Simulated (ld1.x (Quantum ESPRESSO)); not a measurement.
## Building the TM potential for Mo (PBE, scalar-relativistic).

Input for ld1.x (Quantum ESPRESSO) 7.5:

```
&input
   title='Mo', zed=42., rel=1, dft='PBE', iswitch=3,
   config='[Kr] 4d5 5s0.75 5p0.25',
   nld=3, rlderiv=1.60, eminld=-7.0, emaxld=5.0, deld=0.02
 /
 &inputp
   pseudotype=2, tm=.true., lloc=-1, rcloc=0.90,
   nlcc=.false.,
   file_pseudopw='Mo.UPF', file_wfcaegen='ae.wfc', file_wfcncgen='nc.wfc', file_beta='beta', file_chi='chi'
 /
3
4S  1  0   2.00   0.00  1.05  1.05  0.0
4P  2  1   6.00   0.00  1.10  1.10  0.0
4D  3  2   5.00   0.00  1.45  1.45  0.0
 &test
   configts(1)='4s2 4p6 4d5 5s0.75 5p0.25'
 /
```

Command:

```bash
ld1.x < Mo.in > Mo.out
```

Output (shortened: banner, matrices, multipoles, cross overlaps and the repeated all-electron block are left out):

```
[... start of the log left out ...]

      Wfc   4S  rcut= 1.038  Using Troullier-Martins method

      Wfc   4P  rcut= 1.091  Using Troullier-Martins method

      Wfc   4D  rcut= 1.437  Using Troullier-Martins method

       Warning: n=2, l=0 expected 1 nodes, found 2
       Setting wfc to zero for this iteration
       (This warning will only be printed once per wavefunction)

     ------------------- End of pseudopotential generation -------------------

     Computing logarithmic derivative in   1.59776

       Warning: n=1, l=0 expected 0 nodes, found 2
       Setting wfc to zero for this iteration
       (This warning will only be printed once per wavefunction)

       Warning: n=2, l=1 expected 0 nodes, found 1
       Setting wfc to zero for this iteration
       (This warning will only be printed once per wavefunction)

       Warning: n=3, l=1 expected 1 nodes, found 0
       Setting wfc to zero for this iteration
       (This warning will only be printed once per wavefunction)

     [... 2 repeated lines left out ...]
       (This warning will only be printed once per wavefunction)

 %%%%%%%%%%%%%%%%%%%%%%%%%%%%%%%%%%%%%%%%%%%%%%%%%%%%%%%%%%%%%%%%%%%%%%%%%%%%%%
     Error in routine run_pseudo (1):
     Errors in PS-KS equation
 %%%%%%%%%%%%%%%%%%%%%%%%%%%%%%%%%%%%%%%%%%%%%%%%%%%%%%%%%%%%%%%%%%%%%%%%%%%%%%

     stopping ...
```

The run stopped because the pseudo-atom solver did not find the valence states with the expected number of nodes, which is the usual sign of a ghost state.

The run took about 1.5 s on one core of a shared server CPU.
